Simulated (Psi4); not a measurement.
O$_{4}$W, charge -2, singlet, at a GFN2-xTB geometry (such geometries of metal compounds can be far from the true shape) (core potentials on W) (a gas-phase anion, which may not be bound at this level), with bond 2-1 at 3.0 times its length.

Here is a job for Psi4.
```
memory 2 GB

molecule mol {
-2 1
  W     0.000000   -0.000000   -0.000000
  O     3.664538    2.251782   -3.159330
  O     0.812080   -0.925120    1.284214
  O    -1.021825   -1.092758   -0.962434
  O    -1.011768    1.267284    0.731330
}

set basis def2-svp
set reference rhf
set stability_analysis check
set scf_type pk

energy('scf')
print_variables()
```

### Question
What does this run give for the nuclear repulsion energy, number of basis functions, total energy?

### Answer

```yaml
nuclear_repulsion_energy: 162.5195 Eh
number_of_basis_functions: 88
total_energy: -365.3329 Eh
```

The total energy is that of a closed-shell RHF state. Such a state describes a bond stretched this far poorly, and an open-shell (broken-symmetry) solution may lie lower. A gas-phase anion may also not be bound at this level; its energy then depends strongly on the basis.
